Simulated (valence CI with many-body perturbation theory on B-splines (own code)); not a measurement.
# Questions on Rn14+

Calculated by valence CI with perturbative core correlation (CI+MBPT): four valence electrons over a frozen Dirac-Fock core [Xe] 4f14, radial functions for each j: 7 s, 7 p, 8 d, 6 f, 4 g, 1 h, with the one-electron correlation potential Σ1, the two-electron term Σ2, the three-electron term Σ3, Breit, model QED; selected CI, second order for the rest, scaled by the run's own slope (own B-spline code, finite nucleus).

No measured spectrum was set against this ion. As an estimate, terms of the open shell hold to 2 to 4 % of their energy, and close levels can change places. Excitations out of the core, of the other parity, are not computed and may begin above about 60.5 eV (a cautious bound); beyond it only levels of the ground parity were kept, without lifetimes.

Levels are named by their leading jj configuration (3d3/2^4 stands for four electrons in 3d with j = 3/2), which in mixed levels can hold well under half, so a name can repeat and another be missing.

Rates and lifetimes use the calculated energies. Strong lines usually hold to 10 to 20 %, long lifetimes can be off by a factor of two.

Q: What is the ground level?

A: (5d3/2^4) J=0, composition 54 % 5d4 3P + 36 % 5d4 5D + 10 % 5d4 1S.

Q: How well does LS coupling describe the low levels?

A: Among the lowest 20 levels the leading LS term, summed over configurations, holds 49 % on average. For single configurations the figures are 49 % in LS and 86 % in jj coupling. Terms mix most in the J = 4 level at 51680 cm⁻¹, where the leading one holds 30 %.

Q: What is the ionisation energy?

A: 294.4 eV; NIST lists 293 ± 3 eV (theoretical).

The run behind this took 6.2 min on one thread of Intel Xeon at 2.3 GHz. The host was shared, so the time is rough.
